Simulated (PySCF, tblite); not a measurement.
Isomers of C6H6NO2P. Level: GFN2-xTB in tblite, geometry and Hessian alike; calculated harmonic values, unscaled, isolated species. The method is semi-empirical: single wavenumbers can be off by several per cent or more. One conformer each.

Electronic energies: PBE0/pcSseg-1 single points on the GFN2-xTB geometries (PySCF, gas phase).

```json
{"SMILES": "COC(=O)c1cncpc1", "electronic energy, lowest = 0 (kcal/mol)": "0.9"}
{"SMILES": "COC(=O)c1ccpcn1", "electronic energy, lowest = 0 (kcal/mol)": "2.1"}
{"SMILES": "COc1ncpcc1C=O", "electronic energy, lowest = 0 (kcal/mol)": "12.9"}
{"SMILES": "COc1nccpc1C=O", "electronic energy, lowest = 0 (kcal/mol)": "12.0"}
{"SMILES": "COC(=O)c1cnccp1", "electronic energy, lowest = 0 (kcal/mol)": "0.0"}
```

Question: How do GFN2-xTB zero-point energies change the relative energies?

Answer: 
```tsv
SMILES	ZPE (kcal/mol)	of it from modes above 1550 cm⁻¹	electronic (kcal/mol)	with ZPE, lowest = 0 (kcal/mol)	lowest mode (cm⁻¹)	rings
COC(=O)c1cnccp1	69.2	28.4	0.0	0.0	33	1
COC(=O)c1cncpc1	69.1	28.4	0.9	0.8	16	1
COC(=O)c1ccpcn1	69.1	28.4	2.1	2.0	36	1
COc1nccpc1C=O	68.9	28.1	12.0	11.7	74	1
COc1ncpcc1C=O	68.7	28.0	12.9	12.4	71	1
```

The zero-point energies span 0.5 kcal/mol, from `COc1ncpcc1C=O` to `COC(=O)c1cnccp1`. The order is unchanged.

Question: And how do the electronic energies of GFN2-xTB itself compare?

Answer: `COC(=O)c1cnccp1` 0.0; `COC(=O)c1cncpc1` 4.2; `COC(=O)c1ccpcn1` 5.3; `COc1nccpc1C=O` 10.9; `COc1ncpcc1C=O` 14.5 kcal/mol, lowest = 0. Against the energies above, taken from the same isomer `COC(=O)c1cnccp1`, the largest difference is 3.3 kcal/mol.

Question: What do entropy and thermal enthalpy add at 298.15 K and 1 bar (rigid rotor, harmonic oscillator, one conformer each)?

Answer: 
| SMILES | point group | symmetry number | S (cal/(mol K)) | H − H(0) (kcal/mol) | ZPE + H − H(0) − TS (kcal/mol) |
| --- | --- | --- | --- | --- | --- |
| COC(=O)c1cnccp1 | Cs | 1 | 101.3 | 6.85 | 45.8 |
| COC(=O)c1ccpcn1 | Cs | 1 | 100.6 | 6.78 | 45.9 |
| COc1nccpc1C=O | Cs | 1 | 98.3 | 6.80 | 46.4 |
| COc1ncpcc1C=O | Cs | 1 | 98.4 | 6.78 | 46.2 |

Not tabulated: `COC(=O)c1cncpc1` (lowest mode only 16 cm⁻¹).

Wall-clock times with 16 atoms in the input, where recorded: PBE0/pcSseg-1 NMR shielding in PySCF (5 runs), 35 s to 2.1 min each. They ran on one thread of Arm Neoverse N1 or Arm Neoverse V1 (where recorded). The times give a sense of scale. Some hosts were shared with other jobs, which can slow a run.
